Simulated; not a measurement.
HfCp2(CN)2 (C12H10HfN2), relaxed as a singlet with RKS PBE-D4/def2-SVP, starting from the GFN2-xTB geometry. Force threshold 0.03 eV/Å.

In the def2 sets Hf takes a core potential; there is no spin–orbit coupling.

Start:

```xyz
25

Hf    0.201    0.184   -0.363
C    -1.801   -1.076    0.318
C    -1.383   -1.721   -0.869
C    -1.617   -0.840   -1.948
C    -2.164    0.346   -1.436
C    -2.266    0.217   -0.031
H    -1.948   -1.558    1.275
H    -1.112   -2.765   -0.959
H    -1.496   -1.081   -2.994
H    -2.545    1.171   -2.021
H    -2.805    0.891    0.622
C     0.381    0.330    2.073
C     1.198    1.412    1.675
C     2.342    0.889    1.043
C     2.252   -0.514    1.060
C     1.035   -0.872    1.685
H    -0.457    0.399    2.755
H     1.042    2.449    1.934
H     3.190    1.462    0.700
H     3.032   -1.199    0.762
H     0.776   -1.868    2.021
C     1.498   -0.694   -1.887
N     2.182   -1.091   -2.728
C     0.213    2.235   -1.115
N     0.253    3.294   -1.573
```

```
step  energy (eV)  largest force component (eV/Å)  SCF passes
   1  -16864.9302                           2.154          26
   2  -16865.4069                           0.520          28
   3  -16865.4761                           0.238          29
   4  -16865.4846                           0.070          23
   5  -16865.4858                           0.026          23
   6  -16865.4864                           0.030          23
```

Force components are those of the run's own axes.

End:

```xyz
25

Hf    0.183    0.166   -0.326
C    -1.872   -1.119    0.320
C    -1.376   -1.733   -0.866
C    -1.514   -0.798   -1.939
C    -2.090    0.394   -1.415
C    -2.297    0.204   -0.013
H    -1.929   -1.584    1.312
H    -0.956   -2.744   -0.948
H    -1.211   -0.969   -2.979
H    -2.319    1.304   -1.980
H    -2.727    0.941    0.678
C     0.397    0.327    2.153
C     1.155    1.421    1.645
C     2.268    0.890    0.926
C     2.216   -0.532    1.013
C     1.051   -0.885    1.757
H    -0.511    0.401    2.765
H     0.917    2.485    1.763
H     3.022    1.476    0.386
H     2.934   -1.230    0.566
H     0.736   -1.905    2.012
C     1.495   -0.848   -1.826
N     2.180   -1.375   -2.630
C     0.128    2.295   -1.008
N     0.121    3.419   -1.367
```

By distances, no bond broke or formed. The bond that changes most is Hf1–C14, from 2.66 to 2.54 Å (atoms count from 1).

The force fell under the threshold at step 5, but the optimiser went on. No frequencies were taken in this run, so the end may be a saddle point.

Hardware: 2 threads of AMD EPYC 7R13 on a shared host and a share (18 GiB) of an NVIDIA H100 80GB HBM3. Wall time 13 s.
